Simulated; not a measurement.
Nudged elastic band run: C₂H₈BBr

The input (input.yaml):

```yaml
crystal:
  periodic: [false, false, false]
  atoms:
    - { symbol: B, position_ang: [-0.191036, 0.28611, 0.500181] }
    - { symbol: Br, position_ang: [1.391638, 0.535071, 1.61659] }
    - { symbol: C, position_ang: [-0.566344, 1.439179, -0.492445] }
    - { symbol: C, position_ang: [-1.051419, -1.006022, 0.705641] }
    - { symbol: H, position_ang: [3.090455, -1.113715, -0.912179] }
    - { symbol: H, position_ang: [3.316166, -1.476825, -1.54187] }
    - { symbol: H, position_ang: [-1.199927, 1.097441, -1.326599] }
    - { symbol: H, position_ang: [0.304779, 1.98207, -0.888717] }
    - { symbol: H, position_ang: [-1.160932, 2.182375, 0.075022] }
    - { symbol: H, position_ang: [-1.987589, -0.705885, 1.216976] }
    - { symbol: H, position_ang: [-0.577762, -1.790729, 1.311069] }
    - { symbol: H, position_ang: [-1.368028, -1.428968, -0.263669] }
basis:
  gaussian: { orbitals: def2-SVP }
hamiltonian:
  xc: b3lyp
neb:
  order_check: false
  images: 7
  f_tol: 0.03
  max_iterations: 60
  final_atoms:
    - { symbol: B, position_ang: [-0.12560804, -0.13645612, -0.32847248] }
    - { symbol: Br, position_ang: [3.42049941, -0.08198208, 1.27382224] }
    - { symbol: C, position_ang: [-0.47543674, 1.34550148, -0.6856237] }
    - { symbol: C, position_ang: [-0.98821109, -1.11351001, 0.53618174] }
    - { symbol: H, position_ang: [2.44644304, -0.37954269, 0.26237081] }
    - { symbol: H, position_ang: [0.90566666, -0.58880246, -0.80524194] }
    - { symbol: H, position_ang: [-0.65020648, 1.40028528, -1.77967753] }
    - { symbol: H, position_ang: [0.3902804, 2.01045067, -0.51028401] }
    - { symbol: H, position_ang: [-1.35921897, 1.75845489, -0.17570313] }
    - { symbol: H, position_ang: [-1.8769471, -0.6678931, 1.00865289] }
    - { symbol: H, position_ang: [-0.3673414, -1.59538242, 1.31456755] }
    - { symbol: H, position_ang: [-1.3199187, -1.95102144, -0.11059245] }
  initial_path:
    images:
      - { positions_ang: [[-0.191036, 0.28611, 0.500181], [1.391638, 0.535071, 1.61659], [-0.566344, 1.439179, -0.492445], [-1.051419, -1.006022, 0.705641], [3.090455, -1.113715, -0.912179], [3.316166, -1.476825, -1.54187], [-1.199927, 1.097441, -1.326599], [0.304779, 1.98207, -0.888717], [-1.160932, 2.182375, 0.075022], [-1.987589, -0.705885, 1.216976], [-0.577762, -1.790729, 1.311069], [-1.368028, -1.428968, -0.263669]] }
      - { positions_ang: [[-0.08160497, 0.19962936, 0.37116298], [1.48954673, 0.52426671, 1.64234381], [-0.47736154, 1.40209984, -0.54375267], [-0.97099505, -1.04734535, 0.66423985], [2.72501652, -0.93076765, -0.70117822], [2.80495923, -1.28920212, -1.38434304], [-1.09761706, 1.10029843, -1.39529708], [0.38420777, 1.96996653, -0.91025424], [-1.0833089, 2.10451497, 0.04751604], [-1.85017894, -0.7183888, 1.2263654], [-0.48566588, -1.83846964, 1.24470637], [-1.35699692, -1.47650028, -0.2615092]] }
      - { positions_ang: [[0.02782605, 0.11314873, 0.24214495], [1.58745546, 0.51346242, 1.66809763], [-0.38837909, 1.36502068, -0.59506034], [-0.89057111, -1.0886687, 0.62283871], [2.35957804, -0.74782031, -0.49017744], [2.29375247, -1.10157924, -1.22681608], [-0.99530712, 1.10315585, -1.46399516], [0.46363655, 1.95786306, -0.93179148], [-1.00568579, 2.02665493, 0.02001008], [-1.71276888, -0.73089259, 1.2357548], [-0.39356975, -1.88621029, 1.17834373], [-1.34596583, -1.52403255, -0.2593494]] }
      - { positions_ang: [[0.13725708, 0.02666809, 0.11312693], [1.68536419, 0.50265813, 1.69385144], [-0.29939663, 1.32794153, -0.64636802], [-0.81014716, -1.12999204, 0.58143756], [1.99413956, -0.56487296, -0.27917666], [1.7825457, -0.91395636, -1.06928912], [-0.89299718, 1.10601328, -1.53269324], [0.54306532, 1.9457596, -0.95332872], [-0.92806269, 1.9487949, -0.00749588], [-1.57535882, -0.74339639, 1.24514421], [-0.30147363, -1.93395093, 1.1119811], [-1.33493475, -1.57156483, -0.2571896]] }
      - { positions_ang: [[0.2466881, -0.05981255, -0.0158911], [1.78327292, 0.49185384, 1.71960525], [-0.21041417, 1.29086237, -0.69767569], [-0.72972321, -1.17131539, 0.54003641], [1.62870108, -0.38192561, -0.06817588], [1.27133894, -0.72633348, -0.91176216], [-0.79068724, 1.1088707, -1.60139132], [0.62249409, 1.93365613, -0.97486596], [-0.85043958, 1.87093486, -0.03500183], [-1.43794876, -0.75590019, 1.25453361], [-0.20937751, -1.98169158, 1.04561846], [-1.32390366, -1.61909711, -0.2550298]] }
      - { positions_ang: [[0.15361407, -0.07897344, -0.09403644], [2.19257954, 0.34839486, 1.6081595], [-0.27666982, 1.30452215, -0.69466269], [-0.79434518, -1.15686405, 0.53907275], [1.83313657, -0.38132988, 0.0144608], [1.17992087, -0.69195073, -0.88513211], [-0.75556705, 1.18172435, -1.64596287], [0.56444067, 1.95285476, -0.85872047], [-0.97763443, 1.84281487, -0.07017716], [-1.54769834, -0.73389842, 1.19306343], [-0.24886848, -1.88511429, 1.11285573], [-1.32290742, -1.70207819, -0.21892046]] }
      - { positions_ang: [[0.06054003, -0.09813433, -0.17218179], [2.60188616, 0.20493588, 1.49671375], [-0.34292546, 1.31818192, -0.69164969], [-0.85896715, -1.1424127, 0.53810908], [2.03757206, -0.38073415, 0.09709747], [1.0885028, -0.65756797, -0.85850205], [-0.72044686, 1.25457799, -1.69053442], [0.50638725, 1.9720534, -0.74257499], [-1.10482927, 1.81469488, -0.10535248], [-1.65744793, -0.71189664, 1.13159325], [-0.28835945, -1.788537, 1.180093], [-1.32191118, -1.78505927, -0.18281112]] }
      - { positions_ang: [[-0.032534, -0.11729523, -0.25032713], [3.01119279, 0.0614769, 1.38526799], [-0.4091811, 1.3318417, -0.6886367], [-0.92358912, -1.12796136, 0.53714541], [2.24200755, -0.38013842, 0.17973414], [0.99708473, -0.62318522, -0.83187199], [-0.68532667, 1.32743163, -1.73510598], [0.44833383, 1.99125203, -0.6264295], [-1.23202412, 1.78657488, -0.14052781], [-1.76719751, -0.68989487, 1.07012307], [-0.32785042, -1.69195971, 1.24733028], [-1.32091494, -1.86804035, -0.14670179]] }
      - { positions_ang: [[-0.12560804, -0.13645612, -0.32847248], [3.42049941, -0.08198208, 1.27382224], [-0.47543674, 1.34550148, -0.6856237], [-0.98821109, -1.11351001, 0.53618174], [2.44644304, -0.37954269, 0.26237081], [0.90566666, -0.58880246, -0.80524194], [-0.65020648, 1.40028528, -1.77967753], [0.3902804, 2.01045067, -0.51028401], [-1.35921897, 1.75845489, -0.17570313], [-1.8769471, -0.6678931, 1.00865289], [-0.3673414, -1.59538242, 1.31456755], [-1.3199187, -1.95102144, -0.11059245]] }
```

Launched with:

```bash
$ dft run input.yaml --threads 2 --pin off --max-ram 3072MiB --backend cpu --events-out ev --progress --plain --runs-dir out
```

Output, in part (warnings, iteration lines, the closing report on the highest movable image, with atoms numbered from 0):

```
NEB end point (image 0): max|allowed force component| = 9.498e-3 eV/Å (the criterion of neb.relax_end_points is 1.000e-2)
NEB end point (image 8): max|allowed force component| = 2.118e-2 eV/Å (the criterion of neb.relax_end_points is 1.000e-2)
NEB iter   1: max|band force component| = 2.480e0 eV/Å  barrier→ = 1.4980 eV  barrier← = 0.8644 eV  Δτ_max = 0.2000 Å  (225 SCF iters)
NEB iter   2: max|band force component| = 1.239e0 eV/Å  barrier→ = 1.1978 eV  barrier← = 0.5643 eV  Δτ_max = 0.2000 Å  (185 SCF iters)
NEB iter   3: max|band force component| = 1.631e0 eV/Å  barrier→ = 1.1191 eV  barrier← = 0.4855 eV  Δτ_max = 0.0998 Å  (193 SCF iters)
NEB iter   4: max|band force component| = 6.788e-1 eV/Å  barrier→ = 1.1153 eV  barrier← = 0.4817 eV  Δτ_max = 0.1629 Å  (188 SCF iters)
NEB iter   5: max|band force component| = 6.297e-1 eV/Å  barrier→ = 1.0999 eV  barrier← = 0.4663 eV  Δτ_max = 0.1091 Å  (189 SCF iters)
NEB iter   6: max|band force component| = 4.537e-1 eV/Å  barrier→ = 1.0937 eV  barrier← = 0.4601 eV  CI = image 5  Δτ_max = 0.0904 Å  (190 SCF iters)
NEB iter   7: max|band force component| = 4.350e-1 eV/Å  barrier→ = 1.1072 eV  barrier← = 0.4737 eV  CI = image 5  Δτ_max = 0.0591 Å  (180 SCF iters)
NEB iter   8: max|band force component| = 1.473e-1 eV/Å  barrier→ = 1.1041 eV  barrier← = 0.4705 eV  CI = image 5  Δτ_max = 0.0267 Å  (186 SCF iters)
NEB iter   9: max|band force component| = 5.242e-2 eV/Å  barrier→ = 1.1030 eV  barrier← = 0.4694 eV  CI = image 5  Δτ_max = 0.0327 Å  (177 SCF iters)
NEB iter  10: max|band force component| = 2.385e-2 eV/Å  barrier→ = 1.1030 eV  barrier← = 0.4694 eV  CI = image 5  Δτ_max = 0.0000 Å  (343 SCF iters)
Total energy: -72917.30900720 eV, -2679.6616808873 hartree
Atom 0 at     0.218222    -0.093944    -0.095443 Å, force    -0.010426     0.003241     0.001672 eV/Å
Atom 1 at     1.890911     0.404515     1.589728 Å, force     0.004240     0.003933     0.010034 eV/Å
Atom 2 at    -0.212766     1.288852    -0.710342 Å, force     0.000914     0.004968     0.008233 eV/Å
Atom 3 at    -0.731858    -1.179161     0.533491 Å, force    -0.000560     0.000778     0.008566 eV/Å
Atom 4 at     1.688282    -0.320411     0.069043 Å, force    -0.002078    -0.003099    -0.007343 eV/Å
Atom 5 at     1.178027    -0.647624    -0.792426 Å, force     0.003516    -0.003432    -0.006030 eV/Å
Atom 6 at    -0.845739     1.101199    -1.598021 Å, force     0.003250    -0.001610     0.000620 eV/Å
Atom 7 at     0.627558     1.924126    -1.026995 Å, force    -0.004498    -0.002451    -0.001116 eV/Å
Atom 8 at    -0.827102     1.862560     0.003488 Å, force     0.002070    -0.003777    -0.006010 eV/Å
Atom 9 at    -1.379300    -0.735078     1.307861 Å, force     0.003030    -0.002173    -0.005447 eV/Å
Atom 10 at    -0.205902    -2.037224     0.977410 Å, force    -0.002900     0.001566    -0.003345 eV/Å
Atom 11 at    -1.400331    -1.567706    -0.257793 Å, force     0.003442     0.002055     0.000166 eV/Å
Dipole moment:    -0.161096    -0.124919    -0.314482 e Å
```

It converged. A vibrational analysis at the climbing image gives one clearly imaginary mode, 583i cm⁻¹: a first-order saddle point. The orbitals stay closed-shell, which can raise the energy where a bond breaks towards radicals; this wasn't checked here.

Final band (atoms are numbered from 1 in the order of the input):

```tsv
image	path coordinate (Å)	energy (kcal/mol)	B1–Br2 (Å)	H5–H6 (Å)	B1–H6 (Å)
0	0.00	0.0	1.95	0.76	4.42
1	0.85	0.1	1.95	0.76	3.93
2	1.70	0.3	1.95	0.76	3.40
3	2.55	1.6	1.96	0.76	2.70
4	3.40	10.3	2.03	0.77	1.93
5	4.25	25.4	2.43	1.05	1.31
6	5.12	16.3	3.16	1.74	1.23
7	6.00	14.9	3.64	1.93	1.22
8	6.88	14.6	3.89	1.89	1.22
```

Run time: 3.7 min on 2 threads of Arm Neoverse V2, with other jobs on the host, peak memory 0.27 GiB.
